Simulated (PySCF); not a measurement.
Ranking problems on computed properties.

Species are written as SMILES; each is one conformer at its optimised geometry, gas phase, non-relativistic unless stated. Electronic properties by PySCF.

Dipoles, sizes and rotational constants follow the conformer. The torsions of the flexible species, by atom-mapped SMILES:
- `[CH3:1][C:2](=[O:3])[O:4][c:5]1[cH:6][se:7][cH:8][n:9]1`: C1–C2–O4–C5 180°, C2–O4–C5–C6 0°
- `[SiH3:1][CH2:2][CH2:3][SiH2:4][Cl:5]`: Si1–C2–C3–Si4 67°, C2–C3–Si4–Cl5 50°
- `[CH3:1][CH2:2][CH2:3][S:4](=[O:5])(=[O:6])[CH2:7][CH2:8][CH3:9]`: C1–C2–C3–S4 68°, C2–C3–S4–O5 54°, C3–S4–C7–C8 176°, S4–C7–C8–C9 179°
- `[CH3:1][CH:2]([CH3:3])[AsH:4][BH:5][PH2:6]`: C1–C2–As4–B5 -95°, C2–As4–B5–P6 25°, H–P6–B5–As4 140°, H–P6–B5–As4 36°

**Question.** Rank by HOMO energy, lowest first (wB97X-D/def2-SVPD at PBE0-D3(BJ)/def2-SVP geometries).
A. `C#C/C(F)=C\F`
B. `[O+]#[C-]->[Cu][F]`
C. `[CH3][Ga]([Cl])[Cl]`
D. `CC(=O)OC1=C[Se]C=N1`
E. `[SiH3]CC[SiH2]Cl`

**Answer.** C (-10.77 eV), B (-10.45 eV), E (-10.29 eV), A (-9.08 eV), D (-8.76 eV).

**Question.** By how much do the two ends of that ranking differ?

**Answer.** By 2.01 eV, between `CC(=O)Oc1c[se]cn1` and `[CH3][Ga]([Cl])[Cl]`.

**Question.** Rank by smallest rotational constant, highest first (PBE0-D3(BJ)/def2-SVP).
A. `[SiH3]CC[SiH2]Cl`
B. `CCCS(=O)(=O)CCC`
C. `C#C/C(F)=C\F`
D. `[O+]#[C-]->[Cu][F]`
E. `C([AsH]BP)(C)C`

**Answer.** D (2.291 GHz), C (1.926 GHz), A (1.065 GHz), E (0.888 GHz), B (0.672 GHz).

**Question.** Give the two extremes of that set in cm⁻¹.

**Answer.** `CCCS(=O)(=O)CCC`: 0.0224 cm⁻¹; `[O+]#[C-]->[Cu][F]`: 0.0764 cm⁻¹.

**Question.** Rank by HOMO–LUMO gap, highest first (wB97X-D/def2-SVPD at PBE0-D3(BJ)/def2-SVP geometries).
A. `[SiH3]CC[SiH2]Cl`
B. `C#C/C(F)=C\F`
C. `[CH3][Ga]([Cl])[Cl]`
D. `CC(=O)OC1=C[Se]C=N1`

**Answer.** A (11.98 eV), C (11.14 eV), B (9.63 eV), D (9.28 eV).

**Question.** Rank by dipole moment, highest first (wB97X-D/def2-SVPD at PBE0-D3(BJ)/def2-SVP geometries).
A. `[O+]#[C-]->[Cu][F]`
B. `[SiH3]CC[SiH2]Cl`
C. `[CH3][Ga]([Cl])[Cl]`
D. `C#C/C(F)=C\F`

**Answer.** A (4.92 D), C (2.99 D), B (1.92 D), D (0.41 D).

**Question.** Give the two extremes of that set in atomic units.

**Answer.** `C#C/C(F)=C\F`: 0.16 au; `[O+]#[C-]->[Cu][F]`: 1.94 au.

**Question.** Rank by static isotropic polarisability, highest first (wB97X-D/def2-SVPD at PBE0-D3(BJ)/def2-SVP geometries).
A. `[O+]#[C-]->[Cu][F]`
B. `C#C/C(F)=C\F`
C. `c1(OC(=O)C)c[se]cn1`
D. `[CH3][Ga]([Cl])[Cl]`
E. `[SiH3]CC[SiH2]Cl`

**Answer.** C (96.2 au), E (91.3 au), D (66.8 au), B (50.9 au), A (34.0 au).

**Question.** Rank by lowest singlet excitation, highest first (TDDFT wB97X-D/def2-SVPD at PBE0-D3(BJ)/def2-SVP geometries).
A. `CC(=O)Oc1c[se]cn1`
B. `[SiH3]CC[SiH2]Cl`
C. `[O+]#[C-]->[Cu][F]`
D. `C#C/C(F)=C\F`

**Answer.** B (7.47 eV), D (5.44 eV), A (5.13 eV), C (4.35 eV).

Wall times: TDDFT wB97X-D/def2-SVPD (5 runs, 4 to 14 atoms), 15 to 96 s each; PBE0-D3(BJ)/def2-SVP geometry optimisation (5 runs, 4 to 23 atoms), 9.3 s to 4 min each. They ran on one thread (processor not recorded). The times give a sense of scale, and aren't a controlled comparison.
